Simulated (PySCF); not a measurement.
Isomers of C5H9BO2, from PBE0-D3(BJ)/def2-SVP geometry optimisation, gas phase in PySCF 2.14.0. One conformer each, no zero-point energy, no frequencies.

Task: Which is lowest in electronic energy at this level?
A. `[OH:1][B:2]([OH:3])[C@@:4]12[CH2:5][CH2:6][C@@H:7]1[CH2:8]2` with H–O1–B2–O3 -2°, O1–B2–O3–H -1°, O1–B2–C4–C5 -172°: A = 3706, B = 1622, C = 1287 MHz, dipole 2.65 D
B. `[CH2:1]=[C:2]=[CH:3][B:4]([O:5][CH3:6])[O:7][CH3:8]` with C2–C3–B4–O5 -179°, C3–B4–O5–C6 0°, C3–B4–O7–C8 -179°: A = 2652, B = 1390, C = 928.6 MHz, dipole 1.26 D
C. `[CH3:1][C@@H:2]1[CH2:3]/[C:4]1=[CH:5]/[B:6]([OH:7])[OH:8]` with C5–B6–O7–H 180°, C5–B6–O8–H 0°: A = 3921, B = 1231, C = 996.6 MHz, dipole 0.81 D
D. `[CH2:1]1[CH2:2][O:3][B:4]([CH:5]2[CH2:6][CH2:7]2)[O:8]1` with O3–B4–C5–C6 -37°: A = 5271, B = 1337, C = 1181 MHz, dipole 1.59 D
E. `[OH:1][B:2]([OH:3])[C@@H:4]1[CH2:5][C@@H:6]2[CH2:7][C@H:8]12` with H–O1–B2–O3 0°, O1–B2–O3–H 179°, O1–B2–C4–C5 3°: A = 3778, B = 1520, C = 1426 MHz, dipole 1.54 D

Result: D. That is `C1COB(C2CC2)O1`, 3.0 kcal/mol below the next.

```csv
SMILES,mapped SMILES,E (Eh),relative (kcal/mol),relative (kJ/mol),dipole (D)
C1COB(C2CC2)O1,[CH2:1]1[CH2:2][O:3][B:4]([CH:5]2[CH2:6][CH2:7]2)[O:8]1,-370.63036,0.0,0.0,1.59
OB(O)[C@@]12CC[C@@H]1C2,[OH:1][B:2]([OH:3])[C@@:4]12[CH2:5][CH2:6][C@@H:7]1[CH2:8]2,-370.62560,3.0,12.5,2.65
OB(O)[C@@H]1C[C@@H]2C[C@@H]21,[OH:1][B:2]([OH:3])[C@@H:4]1[CH2:5][C@@H:6]2[CH2:7][C@H:8]12,-370.62215,5.2,21.6,1.54
C[C@@H]1C/C1=C/B(O)O,[CH3:1][C@@H:2]1[CH2:3]/[C:4]1=[CH:5]/[B:6]([OH:7])[OH:8],-370.62067,6.1,25.5,0.81
C=C=CB(OC)OC,[CH2:1]=[C:2]=[CH:3][B:4]([O:5][CH3:6])[O:7][CH3:8],-370.57946,31.9,133.6,1.26
```

As drawn, the lowest has a three-membered ring, which the highest lacks; the highest has cumulated double bonds and a C=C bond outside aromatic rings, which the lowest lacks.

Cost: 5 timed runs behind this (PBE0-D3(BJ)/def2-SVP geometry optimisation; inputs of 17 atoms) took 93 s to 3.3 min of wall time each (median 2.4 min), on one thread of various Arm Neoverse processors. The hosts were shared with other jobs, which can slow a run.
